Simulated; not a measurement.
All-electron atom: Md X in [Rn] 5f6 (the NIST ground configuration).

Method: scalar-relativistic Kohn-Sham, PBE, spin-unpolarised, spherical densities, point nucleus; computed with a radial shooting solver on a logarithmic mesh with Libxc functionals.

Energy parts (eV):
| part | energy |
|---|---|
| total | -969595.34 |
| kinetic | 1199342.07 |
| electron-nucleus | -2494575.50 |
| Hartree | 340730.72 |
| exchange-correlation | -15092.62 |

Orbitals (lengths in bohr, moments of r in powers of bohr; r(max) is where P^2 peaks):
| orbital | occ. | eigenvalue (eV) | r(max) | <r^2> |
|---|---|---|---|---|
| 1s | 2 | -146855.1 | 0.006740 | 0.0001975 |
| 2s | 2 | -28625.14 | 0.04142 | 0.002916 |
| 2p | 6 | -22859.16 | 0.03660 | 0.002775 |
| 3s | 2 | -7557.452 | 0.1182 | 0.01876 |
| 3p | 6 | -5992.700 | 0.1237 | 0.02106 |
| 3d | 10 | -4842.918 | 0.1016 | 0.01770 |
| 4s | 2 | -2145.059 | 0.2621 | 0.08486 |
| 4p | 6 | -1636.637 | 0.2854 | 0.1022 |
| 4d | 10 | -1198.378 | 0.2878 | 0.1104 |
| 4f | 14 | -758.5006 | 0.2456 | 0.1037 |
| 5s | 2 | -618.1388 | 0.5315 | 0.3411 |
| 5p | 6 | -453.1440 | 0.5960 | 0.4387 |
| 5d | 10 | -299.5153 | 0.6596 | 0.5710 |
| 5f | 6 | -154.3478 | 0.7608 | 0.8964 |
| 6s | 2 | -201.5855 | 1.065 | 1.388 |
| 6p | 6 | -153.7630 | 1.242 | 1.911 |

The highest occupied level is 6p at -153.76 eV. For comparison, the ionisation energy in NIST's Atomic Spectra Database is 162 eV (theoretical). In exact Kohn-Sham theory the highest level is minus the ionisation energy, but local and semilocal functionals leave it too shallow, through self-interaction and a potential that decays too fast; potentials with the right tail come closer.

Beside tabulated values, note that spin-unpolarised runs miss the spin-polarisation part of the exchange energy of open shells, and scalar-relativistic runs lack spin-orbit coupling.

Cost: the run behind this needed 0.19 s (wall time) on one thread (processor not recorded).
